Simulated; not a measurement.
All-electron atom: Cm3+ in [Rn] 5f7 (the NIST ground configuration).

Calculated with a radial shooting solver on a logarithmic mesh with Libxc functionals: scalar-relativistic Kohn-Sham, PBEsol, spin-polarised, spherical densities, finite nucleus; open shells are filled with parallel spins first (spin-orbit coupling, left out, can overturn this in heavy ions); Fermi nuclear charge, rms radius 5.8153 fm.

Energy parts (hartree):
part                       energy
total                 -31190.6938
kinetic                37318.1842
electron-nucleus      -79455.3383
Hartree                11448.4796
exchange-correlation    -502.0192

Orbitals (lengths in bohr, moments of r in powers of bohr):
orbital  occ.  eigenvalue (hartree)   <1/r>
1s up       1             -4729.102   132.5
1s down     1             -4729.102   132.5
2s up       1             -899.8445   31.28
2s down     1             -899.8434   31.28
2p up       3             -736.7034   25.51
2p down     3             -736.7023   25.51
3s up       1             -231.0782   11.49
3s down     1             -231.0476   11.49
3p up       3             -186.2324   9.877
3p down     3             -186.2004   9.878
3d up       5             -149.7115   9.117
3d down     5             -149.6861   9.118
4s up       1             -61.06898   5.029
4s down     1             -61.04836   5.028
4p up       3             -46.43597   4.375
4p down     3             -46.41809   4.375
4d up       5             -32.55347   3.951
4d down     5             -32.53365   3.951
4f up       7             -18.16350   3.613
4f down     7             -18.13326   3.613
5s up       1             -14.63211   2.300
5s down     1             -14.53434   2.308
5p up       3             -10.01556   1.971
5p down     3              -9.88990   1.979
5d up       5              -5.38238   1.648
5d down     5              -5.23214   1.655
5f up       7              -1.18596   1.111
5f down     0              -1.03653   1.090
6s up       1              -2.99436  0.9912
6s down     1              -2.85230  0.9786
6p up       3              -1.86791  0.7887
6p down     3              -1.76263  0.7706

The highest occupied level is 5f up at -32.272 eV. Summed over all electrons, <r^2> = 50.09 bohr^2, which gives a Langevin (diamagnetic) susceptibility term of -39.7 x 10^-6 cm^3/mol. The spin density at the nucleus is -21.30 e/bohr^3 (1s 0.06, 2s -3.64, 3s -22.42, 4s 19.73, 5s -86.50, 6s 71.46). The density falls to 0.001 e/bohr^3 at r = 3.43 bohr.

The calculation behind this took 0.35 s on one thread (processor not recorded).
